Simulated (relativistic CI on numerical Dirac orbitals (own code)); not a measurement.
Charge states of radon

Method of calculation: Dirac-Coulomb-Breit CI, separate exchange-only KLI orbitals for each configuration, model QED, valence Slater integrals scaled by 0.9 (own radial code, finite nucleus).

Each species is treated in one configuration, given outside its closed core. Radial values are for the open shell of highest l, unscaled and averaged over j; ζ includes the Breit term. Labels give the leading LS character, summed over repeated terms.

| Ion | Configuration | Its lowest level | LS weight (%) | g_J | g√(J(J+1)) | ζ (cm⁻¹) | ⟨r⟩ (bohr) | ⟨r²⟩ (bohr²) |
| --- | --- | --- | --- | --- | --- | --- | --- | --- |
| Rn72+ | 3s²3p² | ³P0 | 68 |  | 0.00 | 4.026e+06 | 0.1499 | 0.02613 |
| Rn73+ | 3s²3p | ²P°1/2 | 100 | 0.639 | 0.55 | 4.064e+06 | 0.1492 | 0.02591 |
| Rn74+ | 3s² | ¹S0 | 100 |  | 0.00 |  |  |  |
| Rn75+ | 3s | ²S1/2 | 100 | 1.974 | 1.71 |  | 0.1493 | 0.02559 |
| Rn76+ | 2s²2p⁶ | ¹S0 | 100 |  | 0.00 |  |  |  |
| Rn77+ | 2s²2p⁵ | ²P°3/2 | 100 | 1.285 | 2.49 | 1.515e+07 | 0.0559 | 0.003844 |
| Rn78+ | 2s²2p⁴ | ³P2 | 67 | 1.288 | 3.16 | 1.533e+07 | 0.0556 | 0.003801 |
| Rn79+ | 2s²2p³ | J = 3/2 (mixed) | 49 | 1.291 | 2.50 | 1.552e+07 | 0.0553 | 0.003758 |
| Rn80+ | 2s²2p² | ³P0 | 68 |  | 0.00 | 1.571e+07 | 0.055 | 0.003716 |
| Rn81+ | 2s²2p | ²P°1/2 | 100 | 0.594 | 0.51 | 1.59e+07 | 0.05471 | 0.003676 |
| Rn82+ | 2s² | ¹S0 | 100 |  | 0.00 |  |  |  |
| Rn83+ | 2s | ²S1/2 | 100 | 1.929 | 1.67 |  | 0.05991 | 0.004301 |
| Rn84+ | 1s² | ¹S0 | 100 |  | 0.00 |  |  |  |

Run times: 13 timed runs behind this took 0.04 to 0.05 s of wall time each (median 0.04 s), on one thread (processor not recorded).
